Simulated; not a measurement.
Values are calculated unless marked as measured or tabulated.
No3+, 99 electrons, occupied as [Rn] 5f12.75 7p0.25 (fractional occupations, a model configuration). Code: a radial shooting solver on a logarithmic mesh with Libxc functionals. Model: Dirac Kohn-Sham, PBE, spin-unpolarised, spherical densities, finite nucleus; open shells are shared between the two j in proportion to 2j + 1; Fermi nuclear charge, rms radius 5.9 fm (estimated from 0.836 A^(1/3) + 0.57 fm).

Spin-orbit splittings of the eigenvalues, e(l+1/2) - e(l-1/2), with zeta = 2 splitting/(2l+1) and mean radii in bohr:

shell   occ.  splitting (eV)  zeta (eV)  <r> j=l-1/2  <r> j=l+1/2
2p         6            6486       4324      0.03804      0.04974
3p         6            1534       1023       0.1169       0.1377
3d        10           290.0      116.0       0.1180       0.1240
4p         6           420.2      280.1       0.2666       0.3060
4d        10           73.70      29.48       0.2991       0.3103
4f        14           20.72      5.919       0.2921       0.2974
5p         6           110.7      73.82       0.5610       0.6433
5d        10           16.30      6.518       0.6993       0.7270
5f     12.75           2.495     0.7129       0.9860        1.016
6p         6           17.93      11.95        1.314        1.568
6d         0           1.260     0.5038        2.188        2.295
6f         0         0.05925    0.01693        4.740        4.783
7p      0.25           2.738      1.825        3.293        3.760

Timing: the run behind this took 0.31 s of wall time on one thread of Arm Neoverse N1. The host was shared with other jobs, which can slow a run.
